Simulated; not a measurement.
Results of a calculation; reference values are marked as such.
Rf3+, configuration [Rn] 5f14 6f1 (not the ground configuration). Level of theory: scalar-relativistic Kohn-Sham, SCAN, spin-polarised, spherical densities, finite nucleus; open shells are filled with parallel spins first (spin-orbit coupling, left out, can overturn this in heavy ions); meta-GGA in the generalised Kohn-Sham scheme; Fermi nuclear charge, rms radius 5.95 fm (estimated from 0.836 A^(1/3) + 0.57 fm) (a radial shooting solver on a logarithmic mesh with Libxc functionals).

Local quantities along the radius. ELF = 1/(1 + alpha^2) is the electron localisation function; alpha = (tau - tau_W)/tau_unif compares the Pauli kinetic energy density with that of the uniform gas (summed over spins); 4 pi r^2 rho is in e/bohr; s = |grad rho|/(2 (3 pi^2)^(1/3) rho^(4/3)) is the reduced gradient; r v_xc is r times the local exchange-correlation potential of spin up (hartree bohr, multiplicative part alone). tau is taken from the large components.

r (bohr),ELF,alpha,4 pi r^2 rho,s,r v_xc
0.000927,1.000,0.01816,39.94,0.9865,-0.2043
0.001277,0.999,0.02282,56.53,0.8642,-0.2435
0.001772,0.999,0.03045,78.20,0.7766,-0.2928
0.00246,0.998,0.04367,103.6,0.7233,-0.3512
0.003415,0.995,0.06882,129.6,0.7022,-0.4179
0.004741,0.985,0.1223,150.1,0.7120,-0.4923
0.006529,0.943,0.2451,157.7,0.7459,-0.5826
0.009063,0.763,0.5581,149.9,0.7740,-0.7374
0.01258,0.426,1.160,136.6,0.6854,-0.9057
0.01747,0.352,1.356,142.4,0.4191,-0.6665
0.02425,0.596,0.8228,179.8,0.2830,-1.095
0.03339,0.751,0.5760,211.9,0.3634,-1.083
0.04635,0.580,0.8518,192.4,0.4769,-0.4247
0.06434,0.350,1.363,168.5,0.3132,-1.090
0.08932,0.624,0.7763,202.8,0.2127,-1.545
0.123,0.632,0.7637,188.3,0.3990,-1.387
0.1708,0.328,1.430,137.4,0.2785,-1.406
0.237,0.670,0.7021,159.1,0.2141,-1.916
0.3291,0.555,0.8947,106.1,0.5074,-0.8185
0.4568,0.338,1.401,59.02,0.2870,-1.502
0.6291,0.648,0.7366,57.41,0.3091,-1.829
0.8733,0.488,1.024,34.91,0.4751,-1.397
1.212,0.504,0.9921,18.02,0.5698,-1.277
1.683,0.474,1.054,6.741,0.9985,-1.106
2.336,0.080,3.393,1.252,2.110,-0.6110
3.217,0.011,9.585,0.3144,1.241,-0.5547
4.466,0.023,6.484,0.2609,1.119,-0.5523
6.2,0.011,9.381,0.1066,2.851,-0.5112
8.606,0.001,34.63,0.01082,9.597,-0.2660
11.95,0.000,443.4,0.0001702,53.42,-0.05640

On this mesh the ELF has minima near r = 0.015, 0.064, 0.17, 0.39, 1.0 bohr, which separate the shells, and maxima near 0.033 (0.75), 0.10 (0.70), 0.28 (0.71), 0.63 (0.65), 1.4 (0.53).

Timing: the run behind this took 0.42 s of wall time on one thread of Arm Neoverse N1. The host was shared, so the time is rough.
